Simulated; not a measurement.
## Molecular dynamics of MgH8Cl2O4

Input file:

```yaml
crystal:
  lattice:
    - [5.708267, 0.0, 0.0]
    - [0.0, 5.708267, 0.0]
    - [0.0, 0.0, 5.708267]
  atoms:
    - { symbol: O, position: [0.74447563, 1.02083567, 0.88534785] }
    - { symbol: H, position: [0.60711642, 1.09089412, 0.8043009] }
    - { symbol: H, position: [0.79298046, 0.90046124, 0.77173334] }
    - { symbol: O, position: [0.64712882, 0.17084606, 0.35088203] }
    - { symbol: H, position: [0.74287865, 0.28272461, 0.26335464] }
    - { symbol: H, position: [0.60055867, 0.05168646, 0.23577521] }
    - { symbol: O, position: [0.28159397, 0.40959727, 0.44434707] }
    - { symbol: H, position: [0.17714906, 0.29125114, 0.50955816] }
    - { symbol: H, position: [0.43039657, 0.31796046, 0.40250503] }
    - { symbol: O, position: [0.97109433, 0.41706211, 0.99727876] }
    - { symbol: H, position: [0.982458, 0.24085646, 0.99771369] }
    - { symbol: H, position: [0.89400492, 0.46533084, 0.84869081] }
    - { symbol: Mg, position: [0.08433323, 0.6208772, 0.25404819] }
    - { symbol: Cl, position: [0.79316832, 0.63501814, 0.53716962] }
    - { symbol: Cl, position: [0.22784805, -0.04030319, 1.11625269] }
basis:
  ecutwfc: 420.0
kpoints:
  mp_grid: { grid: [1, 1, 1] }
hamiltonian:
  xc: pbe
  dispersion: d3bj
scf:
  occupations: { method: fermi_dirac, width: 0.02 }
  lower_state_search: "off"
md:
  timestep: 0.5
  n_steps: 300
  ensemble: nvt_langevin
  temperature: 400.0
  initial_velocities: maxwell_boltzmann
  seed: 716759
  friction: 0.02
  masses: [{ species: H, mass: 2.014 }]
```

Launched with:

```bash
$ dft run input.yaml --threads 1 --pin off --max-ram 3072MiB --backend cpu --events-out ev --progress --plain --runs-dir out
```

It starts from a partly relaxed structure (largest force component 0.83 eV/Å).

Output, in part (step lines):

```
md step     0: t =     0.00 fs  T =   373.3 K  F+E_penalty+E_count = -6487.16843381 eV  E_kin = 0.723856 eV  (8 SCF iters)
md step     1: t =     0.50 fs  T =   358.1 K  F+E_penalty+E_count = -6487.15901554 eV  E_kin = 0.694295 eV  (7 SCF iters)
md step     2: t =     1.00 fs  T =   339.4 K  F+E_penalty+E_count = -6487.13698614 eV  E_kin = 0.658020 eV  (7 SCF iters)
md step     3: t =     1.50 fs  T =   331.0 K  F+E_penalty+E_count = -6487.10473243 eV  E_kin = 0.641788 eV  (7 SCF iters)
md step     4: t =     2.00 fs  T =   314.7 K  F+E_penalty+E_count = -6487.06906334 eV  E_kin = 0.610155 eV  (7 SCF iters)
md step     5: t =     2.50 fs  T =   315.1 K  F+E_penalty+E_count = -6487.03860303 eV  E_kin = 0.610960 eV  (5 SCF iters)
md step     6: t =     3.00 fs  T =   325.6 K  F+E_penalty+E_count = -6487.01469358 eV  E_kin = 0.631375 eV  (5 SCF iters)
md step     7: t =     3.50 fs  T =   336.0 K  F+E_penalty+E_count = -6486.99825913 eV  E_kin = 0.651392 eV  (5 SCF iters)
[... lines left out ...]
md step   299: t =   149.50 fs  T =   409.1 K  F+E_penalty+E_count = -6486.78136974 eV  E_kin = 0.793164 eV  (5 SCF iters)
md step   300: t =   150.00 fs  T =   395.7 K  F+E_penalty+E_count = -6486.77708949 eV  E_kin = 0.767300 eV  (7 SCF iters)
```

The steps, from the saved trajectory:

```json
{"time (fs)": "0.0", "T (K)": "373", "potential energy less start (eV)": "0.000"}
{"time (fs)": "5.0", "T (K)": "345", "potential energy less start (eV)": "0.163"}
{"time (fs)": "10.0", "T (K)": "324", "potential energy less start (eV)": "0.317"}
{"time (fs)": "15.0", "T (K)": "397", "potential energy less start (eV)": "0.324"}
{"time (fs)": "20.0", "T (K)": "334", "potential energy less start (eV)": "0.368"}
{"time (fs)": "25.0", "T (K)": "272", "potential energy less start (eV)": "0.527"}
{"time (fs)": "30.0", "T (K)": "264", "potential energy less start (eV)": "0.589"}
{"time (fs)": "35.0", "T (K)": "316", "potential energy less start (eV)": "0.544"}
{"time (fs)": "40.0", "T (K)": "338", "potential energy less start (eV)": "0.491"}
{"time (fs)": "45.0", "T (K)": "324", "potential energy less start (eV)": "0.535"}
{"time (fs)": "50.0", "T (K)": "412", "potential energy less start (eV)": "0.427"}
{"time (fs)": "55.0", "T (K)": "450", "potential energy less start (eV)": "0.301"}
{"time (fs)": "60.0", "T (K)": "408", "potential energy less start (eV)": "0.336"}
{"time (fs)": "65.0", "T (K)": "426", "potential energy less start (eV)": "0.375"}
{"time (fs)": "70.0", "T (K)": "359", "potential energy less start (eV)": "0.490"}
{"time (fs)": "75.0", "T (K)": "404", "potential energy less start (eV)": "0.464"}
{"time (fs)": "80.0", "T (K)": "381", "potential energy less start (eV)": "0.397"}
{"time (fs)": "85.0", "T (K)": "308", "potential energy less start (eV)": "0.510"}
{"time (fs)": "90.0", "T (K)": "321", "potential energy less start (eV)": "0.524"}
{"time (fs)": "95.0", "T (K)": "270", "potential energy less start (eV)": "0.666"}
{"time (fs)": "100.0", "T (K)": "250", "potential energy less start (eV)": "0.775"}
{"time (fs)": "105.0", "T (K)": "410", "potential energy less start (eV)": "0.566"}
{"time (fs)": "110.0", "T (K)": "325", "potential energy less start (eV)": "0.611"}
{"time (fs)": "115.0", "T (K)": "295", "potential energy less start (eV)": "0.726"}
{"time (fs)": "120.0", "T (K)": "446", "potential energy less start (eV)": "0.444"}
{"time (fs)": "125.0", "T (K)": "445", "potential energy less start (eV)": "0.330"}
{"time (fs)": "130.0", "T (K)": "349", "potential energy less start (eV)": "0.474"}
{"time (fs)": "135.0", "T (K)": "421", "potential energy less start (eV)": "0.478"}
{"time (fs)": "140.0", "T (K)": "400", "potential energy less start (eV)": "0.431"}
{"time (fs)": "145.0", "T (K)": "472", "potential energy less start (eV)": "0.414"}
{"time (fs)": "150.0", "T (K)": "396", "potential energy less start (eV)": "0.391"}
```

All steps were run. A run of 0.15 ps of so small a system gives no equilibrium averages. Limits of this set-up: coarse k mesh.

Mean squared displacements from the first frame to the last, about the centre of mass: O 0.04 Å², H 0.57 Å², Mg 0.00 Å², Cl 0.04 Å².

Last frame:

```xyz
15
Lattice="5.7083 0.0000 0.0000 0.0000 5.7083 0.0000 0.0000 0.0000 5.7083" Properties=species:S:1:pos:R:3
O 4.002 6.049 4.989
H 3.213 5.897 4.385
H 4.847 5.867 4.500
O 3.637 1.129 1.787
H 4.226 1.888 1.986
H 3.647 0.867 0.845
O 1.681 2.566 2.364
H 2.302 2.843 3.092
H 2.257 1.904 1.891
O 5.579 2.395 5.817
H 5.740 1.414 5.830
H 5.349 2.658 4.844
Mg 0.434 3.718 1.428
Cl 4.514 3.724 3.219
Cl 1.356 -0.108 6.119
```

Run time: 3.9 min on 1 thread of Arm Neoverse V1, with other jobs on the host, peak memory 0.32 GiB.
